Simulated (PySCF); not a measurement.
The PySCF input:
```python
from pyscf import gto, scf, dft

mol = gto.M(
    atom='''
C    -0.74134480    2.70764954   -0.13138883
O     0.08288275    1.55676876    0.03888895
Si   -0.00018666   -0.00012972   -0.00036092
O     1.27315413   -0.85519734    0.28185957
C     2.65468481   -0.70194695    0.59916505
O    -1.35521901   -0.70150624   -0.32290310
C    -1.91367944   -2.00557167   -0.46569038
H    -1.76008710    2.43681533   -0.39725625
H    -0.73429349    3.26119541    0.80686588
H    -0.29799489    3.31539997   -0.91936458
H     2.92959563    0.34476500    0.70301109
H     2.83785412   -1.23143511    1.53348060
H     3.23107694   -1.16218244   -0.20258873
H    -2.69702564   -2.11386226    0.28364450
H    -2.34819599   -2.06926013   -1.46268203
H    -1.16282244   -2.78092662   -0.33533620
''',
    basis='6-31g',
    charge=1,
    verbose=4,
)

mf = dft.RKS(mol)
mf.xc = 'blyp'
mf.disp = 'd3bj'
mf.kernel()
```

What does this run give for the number of basis functions, HOMO-LUMO gap, total energy, Mulliken (on the basis functions themselves) charges in atom order?


The number of basis functions comes out as 85, the HOMO-LUMO gap comes out as 5.08 eV and the total energy is -634.4268 Eh. The Mulliken (on the basis functions themselves) charges in atom order is C1 -0.14, O2 -0.63, Si3 1.51, O4 -0.63, C5 -0.14, O6 -0.63, C7 -0.14, H8 0.19, H9 0.20, H10 0.21, H11 0.19, H12 0.21, H13 0.20, H14 0.20, H15 0.21, H16 0.19.

Roughly what does it cost on one core?

roughly 11 core-seconds.
